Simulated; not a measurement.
Consider the redistribution: `NBO[SiH2]Cl` + `N=[C](Cl)[GeH3]` → `N=C(Cl)BN` + `Cl[SiH2][O][GeH3]`.

Calculated with an electronic-structure code (gas phase, PBE0-D4/def2-TZVP geometries, no zero-point term in ΔE). CBS: MP2 limit from def2 TZ/QZ plus the TZ coupled-cluster correction, frozen cores. Functionals use def2-TZVPP. B3LYP here is the variant with VWN-RPA as its local correlation; programs differ in this. HSE06 is defined as in plane-wave codes. For Ge outer-core shells are correlated without core-valence functions, which leaves a few kJ/mol of doubt a bond. Scalar relativity is left out up to krypton. One conformer a species, not always the lowest.

`NBO[SiH2]Cl`:

Cartesian coordinates in Å:
```
N -0.976 0.698 1.804
B -0.650 0.518 0.463
O 0.235 -0.481 0.119
Si 0.896 -0.872 -1.317
Cl 2.550 0.287 -1.676
H -1.618 1.405 2.114
H -0.580 0.138 2.539
H -1.143 1.219 -0.378
H 1.341 -2.277 -1.244
H -0.055 -0.634 -2.426
```

`N=[C](Cl)[GeH3]`:

```xyz
8

N    -1.916   -0.063    0.080
C    -0.818    0.366   -0.337
Cl   -0.837    1.641   -1.544
Ge    1.013   -0.182    0.162
H    -1.785   -0.798    0.774
H     1.749    1.031    0.740
H     0.865   -1.292    1.215
H     1.728   -0.702   -1.089
```

`N=C(Cl)BN`:

```xyz
9

N     1.000    1.168   -1.431
C     0.177    0.697   -0.618
Cl   -1.411    1.504   -0.329
B     0.431   -0.619    0.221
N    -0.529   -1.076    1.097
H     0.690    2.022   -1.894
H     1.464   -1.193    0.072
H    -1.407   -0.597    1.230
H    -0.415   -1.906    1.652
```

`Cl[SiH2][O][GeH3]`:

Z-matrix (Å, degrees):
```
Si
O 1 1.616
Cl 1 2.062 2 110.4
H 1 1.477 2 109.0 3 118.2
H 1 1.481 2 111.6 3 -117.7
Ge 2 1.786 1 134.9 3 41.8
H 6 1.533 2 107.8 1 -77.7
H 6 1.532 2 104.8 1 162.7
H 6 1.536 2 108.2 1 43.2
```

```tsv
level	ΔE (kJ/mol)	difference from CCSD(T)/CBS
B3LYP-D4	31.1	-1.7
r2SCAN0-D4	34.6	1.8
HSE06-D4	34.6	1.8
CAM-B3LYP-D4	33.7	0.9
PBE	34.1	1.3
revPBE	33.7	0.9
r2SCAN	32.0	-0.8
r2SCAN0	35.0	2.2
HSE06	36.0	3.2
MP2/def2-SVP	36.4	3.6
CCSD(T)/def2-SVP	35.0	2.2
HF/def2-TZVPP	32.7	-0.1
MP2/def2-TZVPP	32.4	-0.4
SCS-MP2/def2-TZVPP	29.7	-3.1
CCSD(T)/def2-TZVPP	31.7	-1.1
MP2/def2-QZVPP	33.1	0.3
CCSD(T)/CBS	32.8	0
```

Largest T1 diagnostic among the species: 0.014.

Leaving LDA and LC-ωPBE aside and taking each functional with its dispersion term where it has one, the values, not all of them listed here, spread over 6.3 kJ/mol, from BLYP-D4 to HSE06-D4. LDA lies +5.9 kJ/mol from PBE without D4. From r2SCAN to r2SCAN0 (25 % exact exchange), in def2-TZVPP and without D4, ΔE moves by +3.0 kJ/mol.

CCSD(T)/CBS has its own doubt, a few kJ/mol and more with outer-core shells, so smaller differences from it don't rank the levels.

Wall times of runs on species here (8 to 10 atoms): BLYP-D4/def2-TZVPP single point (4 runs), 1.1 to 6 s each; LC-wPBE/def2-TZVPP single point (4 runs), 1.4 to 8 s each; B3LYP-D4/def2-TZVPP single point (4 runs), 2.4 to 12 s each; r2SCAN0-D4/def2-TZVPP single point (4 runs), 2.4 to 14 s each; PBE0-D4/def2-TZVP relaxation (4 runs), 20 s to 5.7 min each; PBE0-D4/def2-TZVP vibrational analysis (4 runs), 66 s to 7.6 min each. They ran on 2 to 4 threads of Arm Neoverse V1 or Intel Xeon Platinum 8488C (where recorded). Some hosts were shared with other jobs. The program was a development build.
